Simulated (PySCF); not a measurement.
Compound: Sn(SH)Me3, C3H10SSn.
Bonds: Sn1–S2, Sn1–C4, Sn1–C8, Sn1–C12. Hydrogens: H3 on S2; H5, H6, H7 on C4; H9, H10, H11 on C8; H13, H14, H15 on C12.

Method: PySCF, PBE0-D3(BJ)/def2-SVP geometry optimisation, gas phase, def2 core potentials past Kr; density fitting, grid level 1; the optimiser is geomeTRIC in internal coordinates, started from a GFN2-xTB structure with every atom displaced at random (about 0.03 Å).

Step 0: E = -19927.9499 eV
```
atom  x, y, z in Å  |  force x, y, z in eV/Å
Sn1     0.0268    0.0007    0.2508   -0.052   1.483  -0.848
S2     -0.0769    0.1123    2.6734   -0.619   1.488  -0.087
H3      0.4275   -1.0741    2.8084    0.659  -1.544   0.260
C4      2.1752    0.0714   -0.4276   -3.408   0.296  -1.333
H5      2.1147    0.1650   -1.5239    0.273   0.119   0.170
H6      2.5359   -0.8588   -0.1526    1.280  -2.188   0.618
H7      2.6421    0.8735    0.0561    0.963   1.484   0.788
C8     -1.0369    1.9203   -0.3941   -1.837  -2.585   4.079
H9     -1.2092    1.9335   -1.3984   -0.292   0.079  -3.430
H10    -0.5242    2.7688   -0.0430    1.064   1.404   0.454
H11    -2.0872    1.9317    0.1155    1.685  -0.148  -0.693
C12    -1.0721   -1.7510   -0.3823   -2.654   1.602  -0.456
H13    -2.1526   -1.7654    0.0347    1.690   0.138  -0.266
H14    -0.5732   -2.6252   -0.0952    0.941  -1.757   0.648
H15    -1.2226   -1.7790   -1.4778    0.306   0.129   0.097
```

Step 1: E = -19928.6640 eV
```
atom  x, y, z in Å  |  force x, y, z in eV/Å
Sn1    -0.0042    0.0538    0.2281    0.214  -0.348   0.273
S2     -0.0884    0.1567    2.6677    0.048  -0.098   0.010
H3      0.4407   -1.0786    2.8329   -0.025   0.072   0.009
C4      2.0336    0.0886   -0.4267   -0.421  -0.304   0.117
H5      2.0135    0.1973   -1.5177    0.226   0.077  -0.076
H6      2.4780   -0.8771   -0.1519    0.278   0.120  -0.037
H7      2.5334    0.9307    0.0652    0.189  -0.036  -0.078
C8     -0.9896    1.8092   -0.3627   -0.486   0.317   0.091
H9     -1.1458    1.8178   -1.4500    0.104   0.180  -0.014
H10    -0.4274    2.6853   -0.0119   -0.014   0.070  -0.211
H11    -1.9718    1.8093    0.1294   -0.080   0.114  -0.039
C12    -1.0732   -1.6878   -0.4020   -0.095  -0.170  -0.195
H13    -2.0803   -1.6789    0.0321   -0.038  -0.008   0.162
H14    -0.5531   -2.6062   -0.0918   -0.043   0.018  -0.024
H15    -1.1983   -1.6963   -1.4966    0.144  -0.005   0.012
```

Task: Estimate the geometry and energy of step 2. (The exact step hangs on the optimiser's Hessian estimate; all steps are aligned on step 1, rigid shifts and turns removed.)

Result: E = -19928.7085 eV, largest force 0.423 eV/Å
```
atom  x, y, z in Å  |  force x, y, z in eV/Å
Sn1    -0.0096    0.0426    0.2380   -0.084   0.398  -0.117
S2     -0.0821    0.1308    2.6812    0.053  -0.107  -0.017
H3      0.4528   -1.1043    2.8460   -0.043   0.114  -0.026
C4      2.0501    0.0572   -0.4228   -0.231  -0.164   0.132
H5      2.0667    0.1745   -1.5148    0.075   0.052  -0.041
H6      2.5346   -0.8974   -0.1584    0.002   0.150  -0.005
H7      2.5752    0.8947    0.0598    0.019  -0.071  -0.063
C8     -1.0441    1.8681   -0.3661    0.224  -0.313   0.019
H9     -1.1860    1.8933   -1.4610    0.103   0.016   0.162
H10    -0.4769    2.7527   -0.0357    0.000  -0.085  -0.097
H11    -2.0288    1.8897    0.1132   -0.133  -0.011   0.064
C12    -1.0749   -1.7147   -0.3991    0.108  -0.107  -0.075
H13    -2.0750   -1.7099    0.0477   -0.103   0.000   0.087
H14    -0.5500   -2.6343   -0.0896   -0.042   0.128  -0.030
H15    -1.1846   -1.7193   -1.4943    0.050   0.001   0.005
```

The energy changes by -0.0445 eV. The first-order estimate −F·Δx gives -0.1302 eV and the mean of the old and new forces, exact on a quadratic surface, -0.0482 eV. The step makes an angle of 59° with the force vector and moves no atom by more than 0.100 Å.

What follows is the cost of the whole optimisation. Hardware: one thread, Intel Xeon Platinum 8488C (x86_64), shared host with 192 logical CPUs at a one-minute load of 80. Cost: 54 s of wall time, 0.52 GiB resident at most.
